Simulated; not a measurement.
Reaction (cleavage of the B–Si bond): `CB[SiH2]CC` + `BNC` → `BN(C)BC` + `CC[SiH3]`

Gas-phase electronic energies from the program, PBE0-D4/def2-TZVP geometries. CBS: MP2 limit from def2 TZ/QZ plus the TZ coupled-cluster correction, frozen cores. Functionals use def2-TZVPP. B3LYP here is the variant with VWN-RPA as its local correlation; programs differ in this. Each species was taken in one conformer, which may not be the lowest.

CCSD(T)/CBS gives -1.25 eV.

(1) Another level gave -1.34 eV. Which?
A. MP2/def2-TZVPP
B. B3LYP-D4/def2-TZVPP
C. ωB97M-V/def2-TZVPP
D. PBE0/def2-TZVPP

Largest T1 diagnostic among the species: 0.012.

## Answers

(1) A. MP2/def2-TZVPP -1.34, PBE0 -1.14, ωB97M-V -1.26, B3LYP-D4 -1.22 eV.

From PBE to PBE0 (25 % exact exchange), in def2-TZVPP and without D4, ΔE moves by −0.06 eV.

CCSD(T)/CBS has its own doubt, a few kJ/mol and more with outer-core shells, so smaller differences from it don't rank the levels.

Wall-clock times of runs on species here: CCSD(T)/def2-TZVPP single point (4 runs), 10 s to 8.6 min each. They ran on 2 to 4 threads of various Arm Neoverse and Intel Xeon processors (where recorded). Some shared hosts; development build.
